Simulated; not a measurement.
All-electron atom: the meitnerium anion Mt- in [Rn] 5f14 6d8 7s2. Method: scalar-relativistic Kohn-Sham, LDA (Slater exchange, VWN5 correlation), spin-unpolarised, spherical densities, finite nucleus; Fermi nuclear charge, rms radius 6.02 fm (estimated from 0.836 A^(1/3) + 0.57 fm); hard spherical wall at 4 bohr; computed with a radial shooting solver on a logarithmic mesh with Libxc functionals.

Normalised radial functions P(r) = r R(r), r in bohr:

r	6d
0.001939	0.0001
0.002586	0.0002
0.003449	0.0005
0.0046	0.0011
0.006135	0.0022
0.008183	0.0046
0.01091	0.0093
0.01456	0.0181
0.01942	0.0341
0.0259	0.0607
0.03454	0.1000
0.04606	0.1472
0.06144	0.1828
0.08195	0.1688
0.1093	0.0670
0.1458	-0.1090
0.1944	-0.2446
0.2593	-0.1786
0.3459	0.1051
0.4613	0.3567
0.6153	0.2725
0.8206	-0.1420
1.095	-0.5843
1.46	-0.7957
1.947	-0.7501
2.597	-0.5439
3.464	-0.2159

6d: eigenvalue 11.162 eV, 3 radial nodes at r = 0.123, 0.315, 0.753 bohr, <r> = 1.87 bohr, 90 % of the charge inside 2.76 bohr.

Time and hardware: the run behind this took 0.18 s on one thread (processor not recorded).
